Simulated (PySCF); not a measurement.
Compound: BGeH9Si2.
InChI=1S/BGeH9Si2/c1-4(2)3/h4H,1H2,2-3H3/t4-/m0/s1

The closed-shell ground state was solved at several levels (PySCF, density fitting, gas phase). The structure is a single PBE0-D3(BJ)/def2-SVP conformer in the gas phase; no vibrational or solvent corrections. Relativistic effects, spin–orbit coupling among them, are left out although an element past zinc is present.

| level | basis functions | HOMO (eV) | LUMO (eV) | gap (eV) | dipole (D) |
| --- | --- | --- | --- | --- | --- |
| CAM-B3LYP/pcSseg-1 | 151 | -9.24 | -1.47 | 7.77 | 0.32 |
| BP86/pcSseg-1 | 151 | -7.05 | -3.53 | 3.52 | 0.08 |
| PBE0/pcSseg-2 | 311 | -7.96 | -2.56 | 5.40 | 0.15 |
| PBE0/def2-SVP | 127 | -7.97 | -2.51 | 5.46 | 0.18 |
| PBE0/cc-pVTZ | 267 | -7.95 | -2.53 | 5.42 | 0.15 |
| PBE0/aug-cc-pVDZ | 194 | -7.93 | -2.52 | 5.41 | 0.14 |
| B97-D/pcSseg-1 | 151 | -6.91 | -3.26 | 3.65 | 0.14 |
| PBE0/cc-pVDZ | 122 | -7.91 | -2.45 | 5.46 | 0.15 |

Question: Estimate the row for PBE0/6-31G*, a basis of 100 functions; the other rows only guide the guess.

Answer: HOMO -7.86 eV, LUMO -2.29 eV, gap 5.57 eV, dipole 0.18 D.

Question: Over all these levels, which gives the widest orbital gap and which the narrowest?

Answer: CAM-B3LYP/pcSseg-1 (range-separated hybrid) has the widest, 7.77 eV, and BP86/pcSseg-1 (GGA) the narrowest, 3.52 eV. The two share the basis. From the narrowest to the widest the HOMO moves by -2.19 eV and the LUMO by +2.06 eV.

Question: How much does the basis alone move the frontier levels among the 6 PBE0 rows (the withheld one included)?

Answer: The HOMO by 0.11 eV and the LUMO by 0.27 eV. By rising basis size (HOMO, LUMO in eV): 6-31G* -7.86, -2.29; cc-pVDZ -7.91, -2.45; def2-SVP -7.97, -2.51; aug-cc-pVDZ -7.93, -2.52; cc-pVTZ -7.95, -2.53; pcSseg-2 -7.96, -2.56.

Question: How far do the dipole and the HOMO energy spread over the levels?

Answer: The dipole runs from 0.08 to 0.32 D (mean 0.17 D) and the HOMO from -9.24 to -6.91 eV.

Cost: 9 timed runs behind this (inputs of 13 atoms) took 10 to 57 s of wall time each (median 22 s), on one thread of Arm Neoverse V1. Of these: PBE0/6-31G* NMR shielding, 10 s; PBE0/cc-pVDZ NMR shielding, 13 s; B97-D/pcSseg-1 NMR shielding, 20 s; PBE0/aug-cc-pVDZ NMR shielding, 26 s; CAM-B3LYP/pcSseg-1 NMR shielding, 30 s; PBE0/pcSseg-2 NMR shielding, 57 s. This isn't a like-for-like benchmark. The hosts were shared with other jobs, which can slow a run.
